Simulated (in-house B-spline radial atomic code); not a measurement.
# KLI/ALDAx excitations of the lawrencium ion Lr³⁺

Method: KLI/ALDAx. Computed with a B-spline radial code for spherical atoms: linear response of the closed shell [Rn] 5f14 with the adiabatic LDA exchange kernel on the exchange-only KLI potential; scalar-relativistic (spin-free one-electron X2C), finite nucleus, no spin-orbit coupling, no double excitations, S, P, D and F terms only; shells from n = 4 respond. Only terms of natural parity with L up to 3 were computed.

Spin-orbit coupling is strong here, so these LS terms don't match observed levels.

Command:
```bash
python run_td.py task.json out
```
Settings (radii: box in bohr, nucleus in fm):
```
Z                        103
electrons                100
configuration            [Rn] 5f14
hamiltonian              x2c
method                   kli
box_radius               23.08
rms_radius               5.94651
intervals                104
```

Cost of the run: 28 s on 1 thread of Arm Neoverse N1, on a shared host.

The lowest states, in the order of their Tamm-Dancoff energies; the method's threshold (minus the highest occupied level) is 46.68 eV. Labels give the largest channel, * marks a mixed state, and oscillator strengths are full-response dipole values. Semilocal kernels can invert the small singlet-triplet splittings of Rydberg terms. Energies in eV:

```tsv
state	full response	Tamm-Dancoff	oscillator strength
5f → 7s 3F	?	?	-
5f → 7s 1F	13.598	13.602	-
5f → 6d 3P	14.095	14.152	-
5f → 6d 3F	14.524	14.541	-
5f → 6d 1F	15.114	15.134	-
5f → 6d 1P	16.464	16.844	0.344
5f → 7p 3D	21.937	21.942	-
5f → 7p 1D	?	?	-
5f → 8s 3F	29.716	29.718	-
5f → 8s 1F	29.780	29.781	-
```

Question: Where does 5f → 7p 1D lie?

Answer: At 22.262 eV in full response, 22.279 eV in Tamm-Dancoff.

Question: Where does 5f → 7s 3F lie?

Answer: At 13.397 eV in full response, 13.403 eV in Tamm-Dancoff.

Question: How large is the singlet-triplet splitting of 5f → 7s (F terms) in Tamm-Dancoff?

Answer: 0.199 eV, from the unrounded values.

Question: What polarisabilities and dispersion coefficient does the method give?

Answer: Dipole 5.619 bohr³, quadrupole 10.52 bohr⁵, C6 38.08 hartree·bohr⁶ for two such species.
